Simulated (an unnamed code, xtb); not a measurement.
**Relative energy of two structures of C2H7GaMg**

Structure X: `[CH3][Ga]([CH3])[MgH]`, a singlet. Structure Y: a singlet given by its coordinates. Both are isolated molecules in the gas phase, relaxed with PBE0-D3(BJ)/def2-SVP.

X (Å):

```xyz
11

C     0.7654    0.6954   -0.3175
C    -2.2354    0.9326    1.0326
Ga   -1.1304    0.0836   -0.3929
Mg   -2.0711   -1.6617   -2.1836
H     0.8285    1.7546   -0.0186
H     1.3237    0.5536   -1.2543
H     1.2809    0.1112    0.4665
H    -3.1743    0.4043    1.2534
H    -1.6582    1.0435    1.9653
H    -2.4988    1.9524    0.6979
H    -2.6761   -2.7849   -3.3360
```

Y (Å):

```json
{"atom": "C", "x (Å)": "-2.2543", "y (Å)": "0.9883", "z (Å)": "0.9996"}
{"atom": "C", "x (Å)": "-0.3309", "y (Å)": "-1.8266", "z (Å)": "1.2728"}
{"atom": "Ga", "x (Å)": "-1.8022", "y (Å)": "-0.8615", "z (Å)": "0.4722"}
{"atom": "Mg", "x (Å)": "1.5199", "y (Å)": "-1.5904", "z (Å)": "0.3131"}
{"atom": "H", "x (Å)": "-2.1689", "y (Å)": "1.6686", "z (Å)": "0.1361"}
{"atom": "H", "x (Å)": "-1.6151", "y (Å)": "1.3704", "z (Å)": "1.8096"}
{"atom": "H", "x (Å)": "-3.3030", "y (Å)": "1.0401", "z (Å)": "1.3359"}
{"atom": "H", "x (Å)": "-0.1590", "y (Å)": "-1.5048", "z (Å)": "2.3169"}
{"atom": "H", "x (Å)": "-0.5107", "y (Å)": "-2.9177", "z (Å)": "1.2534"}
{"atom": "H", "x (Å)": "3.0430", "y (Å)": "-1.4193", "z (Å)": "-0.4330"}
{"atom": "H", "x (Å)": "-2.6102", "y (Å)": "-1.5227", "z (Å)": "-0.7188"}
```

Close contacts (Å): C1–Ga3 1.98, C2–Ga3 1.93, C2–Mg4 2.10, Ga3–Mg4 3.40, C1–H5 1.10, C1–H6 1.10, C1–H7 1.10, C2–H8 1.11, C2–H9 1.11, Ga3–H11 1.58, Mg4–H10 1.70.

Q: Estimate E(Y) − E(X) at the level CCSD(T)/def2-SVP + ΔMP2/def2-TZVPP.

A: Calculated at CCSD(T)/def2-SVP + ΔMP2/def2-TZVPP: E(Y) − E(X) = +5.6 kcal/mol, so structure X lies lower.

How the difference moves with the method:

| level | geometry | E(Y) − E(X) (kcal/mol) | departure from the last row (kcal/mol) | job, with rough time for the two |
| --- | --- | --- | --- | --- |
| PBE0-D3(BJ)/def2-SVP | PBE0-D3(BJ)/def2-SVP | +7.4 | +1.8 | optimisation, 2.5 min |
| HF/def2-SVP | PBE0-D3(BJ)/def2-SVP | +8.6 | +3.0 | part of the CCSD(T) run |
| MP2/def2-SVP | PBE0-D3(BJ)/def2-SVP | +4.2 | −1.4 | part of the CCSD(T) run |
| CCSD(T)/def2-SVP | PBE0-D3(BJ)/def2-SVP | +6.4 | +0.8 | single point |
| CCSD(T)/def2-SVP + ΔMP2/def2-TZVPP | PBE0-D3(BJ)/def2-SVP | +5.6 |  | single point, 44 s |

The levels shown agree on the order. The largest departure from CCSD(T)/def2-SVP + ΔMP2/def2-TZVPP is that of HF/def2-SVP, 3.0 kcal/mol. Levels run at GFN2-xTB geometries aren't shown. The last row adds to CCSD(T) the change of the MP2 difference between the two basis sets, here −0.8 kcal/mol.

With harmonic frequencies from PBE0-D3(BJ)/def2-SVP (ideal gas, rigid rotor, one conformer each, 298.15 K, 1 atm): on the last row, ΔE + ΔZPE = +3.4 kcal/mol. A mode under 50 cm⁻¹ makes harmonic enthalpies and free energies unreliable, so none is given.

The correlated steps freeze 12 core orbitals; the filled d shell of Ga is correlated; the last core shell of Mg is correlated, in a basis made for valence electrons. Programs: unnamed code; the last row on 2 threads of Intel(R) Xeon(R) Processor @ 2.70GHz on a shared host.

Run times: on 2 threads of Intel Xeon at 2.7 GHz. The machines were shared, so the times are rough. The unnamed code was a development build.
